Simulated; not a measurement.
Born–Oppenheimer molecular dynamics of AsH$_{5}$OSi (8 atoms, charge 0, multiplicity 1). It starts at the highest image of a converged band. Of that band: Neighbouring images differ by up to 1.5 eV, so the band resolves the path poorly. A vibrational analysis at the climbing image gives one clearly imaginary mode, 1267i cm⁻¹: a first-order saddle point.

The calculation used an electronic-structure code, RKS PBE/def2-SVP.

| Item | Value |
| --- | --- |
| ensemble | NVE (velocity Verlet) |
| time step | 0.5 fs |
| steps asked | 200 |
| starting velocities drawn for | 100 K |
| seed | 8118 |

First frame:

```xyz
8
Properties=species:S:1:pos:R:3
O -1.297 0.168 -1.960
As -0.533 0.837 -0.532
Si 0.645 -0.769 0.843
H -2.002 1.171 -0.815
H 0.595 1.859 -0.862
H 1.409 -0.040 1.915
H 1.574 -1.556 -0.040
H -0.390 -1.670 1.450
```

Q: What does the run give?

A: The run went to its last step.

```
steps done                                               : 200
time covered                                             : 100 fs
mean temperature over the second half                    : 1149 K
spread of the potential energy over the second half      : 45.1 meV per atom
mean potential energy of the second half above the start : -101.7 meV per atom
```

The conserved energy stayed within 0.41 meV per atom of its start (net change 0.025 meV per atom), so the integration is sound. The system heated up, since it started high on the potential surface and ran downhill. A run of 0.1 ps of so small a system gives no equilibrium averages. The orbitals stay closed-shell, which can raise the energy where a bond breaks towards radicals; this wasn't checked here.

Q: What happens to the structure?

A: The step under study would form As2–H4 and break O1–H4. These pairs go: As2–H4 1.53 → 1.79 Å, O1–H4 1.68 → 2.68 Å. In the last frame they stand as after the step (other bonds may differ from the relaxed reactants and products). These pairs come and go: their bonding changes 4 times, last at 64 of 100 fs, so the outcome isn't settled. It ends as one piece, AsH5OSi. Pairs count as bonded within 1.25 times the sum of covalent radii (0.12 Å more for H–H). Another seed would give other details.

Q: How do temperature and energy run in time?

A: 
| time (fs) | T (K) | potential energy less start (eV) | conserved less start (meV/atom) |
| --- | --- | --- | --- |
| 0.0 | 100 | 0.000 | 0.00 |
| 8.0 | 245 | -0.112 | 0.05 |
| 16.0 | 2021 | -1.491 | -0.21 |
| 24.0 | 887 | -0.610 | 0.01 |
| 32.0 | 769 | -0.519 | -0.06 |
| 40.0 | 1389 | -1.001 | -0.10 |
| 48.0 | 1143 | -0.809 | -0.03 |
| 56.0 | 928 | -0.643 | -0.17 |
| 64.0 | 670 | -0.442 | 0.08 |
| 72.0 | 1734 | -1.269 | -0.15 |
| 80.0 | 478 | -0.293 | 0.04 |
| 88.0 | 1383 | -0.996 | -0.17 |
| 96.0 | 1539 | -1.117 | -0.09 |

Run time: 97 s on 2 threads of AMD EPYC 9R45 96-Core Processor (Zen 5) (shared host), peak memory 0.14 GiB.
